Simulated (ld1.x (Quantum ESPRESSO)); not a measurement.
## At: one change to a TM potential, before and after

- Element: astatine
- Generator: ld1.x (Quantum ESPRESSO) 7.5
- Type: norm-conserving Troullier–Martins (Kleinman–Bylander form)
- Functional: PBE
- Relativity: scalar-relativistic
- Frozen core: [Xe] 4f14 5d10
- Valence charge: 7
- Reference configuration: 6s1.75 6p5.25
- Partial waves: 6p (bound): rc 1.95 bohr; 6s (bound): rc 1.75 bohr
- Local potential: the s channel
- Core correction: none

Change: wave 6p (bound): rc 1.95 bohr becomes 6p (bound): rc 1.70 bohr.

Cutoffs: the cutoffs (Ry, on a coarse ladder) from which the occupation-weighted sum of valence levels, in a spherical-Bessel basis at the reference potential, stays within 10 and 1 mRy of its value at 400 Ry; they do not see the model core or the augmentation charge, which bear on the density cutoff. Errors are all-electron minus pseudo energies relative to the spin-unpolarised reference configuration.

Problem. What does the change do?

Solution. The potential gets harder (35 Ry and 60 Ry → 45 Ry and 100 Ry); of the 7 tests that both files solve, the error grows in 3 and shrinks in 4 by more than 15 % and 0.3 meV (median size 5.6 → 10.0 meV); neither file shows a bound ghost. A smaller radius makes the pseudo-wave follow the all-electron one further in, where it bends more sharply, so more plane waves are needed.

```csv
quantity,base,changed
"cutoff, loose",35 Ry,45 Ry
"cutoff, tight",60 Ry,100 Ry
loose cutoff by channel (10 mRy a level),"p 12 Ry, s 30 Ry","p 35 Ry, s 30 Ry"
bound ghosts,none,none
"error for 6s2 6p5, meV [ΔE -3.19 eV]",+1.0,+2.5
"error for 6s2 6p4, meV [ΔE 7.30 eV]",-5.6,-2.3
"error for 6s2 6p3, meV [ΔE 26.00 eV]",-25,-18
"error for 6s1 6p5, meV [ΔE 20.84 eV]",-2.0,+10.0
"error for 6s2 6p2, meV [ΔE 53.63 eV]",-64,-52
"error for 6s2 6p5.3, meV [ΔE -4.86 eV]",+1.8,+3.0
"error for 6s2 6p1, meV [ΔE 90.74 eV]",-107,-90
```

Time and hardware: of two timed runs behind this, the shorter took 1.8 s of wall time and the longer 2.4 s, on one thread (processor not recorded).
